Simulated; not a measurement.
# One elementary step

Start structure (C₅H₁₁Al, singlet), relaxed at PBE0-D4/def2-TZVP:

```xyz
17
angstrom
Al -0.0945 0.0548 0.3649
C 0.0987 2.0179 0.2833
C -1.9123 -0.6993 0.3190
C 1.3508 -0.9836 1.2064
C 0.4412 -0.9696 -1.9336
C 0.6052 0.1989 -2.1609
H -0.5905 2.4941 -0.4213
H 1.1151 2.3456 0.0427
H -0.1337 2.4344 1.2710
H -2.4197 -0.5093 1.2724
H -1.9284 -1.7838 0.1702
H -2.5317 -0.2477 -0.4620
H 2.3424 -0.6721 0.8637
H 1.3328 -0.8363 2.2930
H 1.2647 -2.0619 1.0384
H 0.3058 -2.0149 -1.7714
H 0.7540 1.2324 -2.3761
```

The step: C₃H₉Al ([CH3][Al]([CH3])[CH3]) + C₂H₂ (C#C) → C₅H₁₁Al ([CH3][CH][CH][Al]([CH3])[CH3]); bonds formed: Al1–C5, C2–C6; bonds broken: Al1–C2. Computed with an electronic-structure code (basis: def2-TZVPP and def2-QZVPP); correlated methods freeze the cores. Extrapolation: Hartree–Fock as exp(−7.88 √X), correlation as X^−2.97. Energies below are by CCSD(T) at an estimated basis limit (MP2 extrapolated from triple and quadruple zeta, plus CCSD(T) − MP2 in triple zeta).

Task: What are the electronic barrier and the energy of the step, from the start structure to the end structure? (To be estimated.)

Result: The calculation gives: Barrier 20.67 kcal/mol; step energy -31.09 kcal/mol (downhill); reverse barrier, their difference, 51.75 kcal/mol. Barrier and step energy count from the start structure, the reverse barrier from the end structure.

The saddle point: One imaginary mode of 437i cm⁻¹.
```csv
pair,start (Å),saddle (Å),end (Å)
Al1–C5,2.57,2.07,1.95
C2–C6,3.09,2.23,1.49
Al1–C2,1.97,2.09,3.49
```

Zero-point energy (harmonic, PBE0-D4): ZPE is 84.62 kcal/mol at the start and 85.50 kcal/mol at the saddle, so the barrier goes from 20.67 to 21.55 kcal/mol.

The T1 diagnostic stays at or below 0.016.

Labels in which every atom is bracketed show which atoms are joined, not bond orders.

For scale, one of the runs: CCSD(T)/def2-TZVPP, 351 basis functions, launched by `dft run in.yaml --threads 4 --pin off --events-out ev --progress --plain --max-ram 46080MiB --backend cuda --devices 0, --max-vram 37GiB`. The run took 6.5 s on 4 CPU threads of an AMD EPYC 7R13 and a share of one NVIDIA H100 (shared host), with 0.9 GiB of host memory at its peak.
